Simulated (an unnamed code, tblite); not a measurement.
Removing and adding an electron: Hf(C5H4NMe2)Cl3 (C7H10Cl3HfN). Charge 0, multiplicity 1. Geometry: PBE-D4/def2-SVP. The unnamed code, gas phase; energy differences of separate SCF runs; the oxidised species was run as a doublet alone; the reduced species was run as a doublet alone.

Cartesian coordinates in Å:
```
Hf 0.434 1.689 1.125
C -0.483 -0.223 -0.329
N 0.290 -1.322 -0.611
C 1.265 -1.242 -1.685
C 0.390 -2.387 0.371
C -0.521 1.012 -1.070
C -1.473 1.885 -0.445
C -1.968 1.240 0.715
C -1.330 -0.040 0.823
H 1.669 -2.253 -1.884
H 2.114 -0.559 -1.448
H 0.785 -0.882 -2.619
H 0.887 -3.262 -0.091
H 0.965 -2.088 1.278
H -0.621 -2.710 0.697
H 0.039 1.233 -1.984
H -1.738 2.892 -0.790
H -2.686 1.657 1.432
H -1.500 -0.769 1.621
Cl 2.440 2.008 -0.126
Cl 1.131 0.318 2.949
Cl -0.089 3.805 2.071
```

In the def2 sets Hf takes a core potential; there is no spin–orbit coupling. The xTB rows come from tblite. Single mean-field runs in def2-TZVP are fitted with def2-universal-jkfit.

| level | −HOMO (eV) | vertical IE (eV) | −LUMO (eV) | vertical EA (eV) | HOMO–LUMO gap (eV) | IE − EA (eV) | remarks |
| --- | --- | --- | --- | --- | --- | --- | --- |
| GFN1-xTB | 10.98 | 13.37 | 9.50 | 6.95 | 1.48 | 6.42 | – |
| GFN2-xTB | 9.80 | 12.19 | 8.56 | 6.45 | 1.25 | 5.75 | – |
| PBE-D4/def2-TZVP | 5.19 | 7.53 | 2.31 | 0.10 | 2.88 | 7.43 | HOMO above zero (-1 doublet) |
| BLYP-D4/def2-TZVP | 5.03 | 7.41 | 2.17 | -0.02 | 2.86 | 7.43 | HOMO above zero (-1 doublet) |
| PBE0-D4/def2-TZVP | 6.23 | 7.73 | 1.54 | 0.16 | 4.69 | 7.58 | HOMO above zero (-1 doublet) |

   A HOMO above zero means that the electron is unbound at that level or that self-interaction error raises the level; the energy of removing that electron tells which. Raw xTB energy differences between charge states are shifted by several eV; the methods need an empirical correction for them. Sets without diffuse functions give affinities that are too small. A negative affinity means that the extra electron isn't bound; its size then hangs on the basis.

Wall times with 22 atoms in the input: BLYP-D4/def2-TZVP single point in the unnamed code (3 runs), 3.9 to 13 s each on one NVIDIA H100 GPU, with 2 threads; PBE-D4/def2-TZVP single point in the unnamed code (3 runs), 8.5 to 14 s each on one NVIDIA H100 GPU, with 2 threads; PBE0-D4/def2-TZVP single point in the unnamed code (3 runs), 10 to 16 s each on one NVIDIA H100 GPU, with 2 threads. They ran on 2 threads of AMD EPYC 7R13, plus one NVIDIA H100 GPU. The hosts and some GPUs were shared with other jobs. The unnamed code was a development build.
